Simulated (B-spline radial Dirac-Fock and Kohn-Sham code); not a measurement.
## Elastic scattering of 2.3 keV positrons by the free berkelium atom

Level of theory: relativistic (Dirac) partial waves in the static field of the Dirac-Fock atom, without polarisation or absorption potentials; an atomic code on a B-spline grid.

The run's input, task.json:

```json
{"items": [{
  "Z": 97,
  "q": 0,
  "cfg": [[1, 0, 2], [2, 0, 2], [2, 1, 6], [3, 0, 2], [3, 1, 6], [3, 2, 10], [4, 0, 2], [4, 1, 6], [4, 2, 10], [4, 3, 14], [5, 0, 2], [5, 1, 6], [5, 2, 10], [5, 3, 9], [6, 0, 2], [6, 1, 6], [7, 0, 2]],
  "A": 247,
  "rrms": 5.8153,
  "do": "elastic",
  "energies": [[2300.0, 1]],
  "theta": [0, 10, 20, 30, 40, 50, 60, 70, 80, 90, 100, 110, 120, 130, 140, 150, 160, 170, 180]
}]}
```

Launch: `python xray2_run.py task.json out`

```
θ (°)  dσ/dΩ (a₀²/sr)
    0             401
   10            12.2
   20            1.76
   30           0.588
   40           0.267
   50           0.144
   60          0.0872
   70          0.0573
   80          0.0402
   90          0.0297
  100          0.0231
  110          0.0186
  120          0.0156
  130          0.0135
  140          0.0120
  150          0.0110
  160          0.0104
  170          0.0100
  180         0.00988
```

Question: What integrated cross sections go with this distribution?

Answer: The total elastic cross section is 8.24 a₀², the first transport cross section 0.491 a₀² and the second, weighted with (3/2) sin²θ, 0.955 a₀². The mean deflection is ⟨1 − cos θ⟩ = 0.0596, and 1.3 % of the collisions scatter beyond 90°.

Values without a named source are computed, but for edge energies of neutral atoms, which are taken from tables.
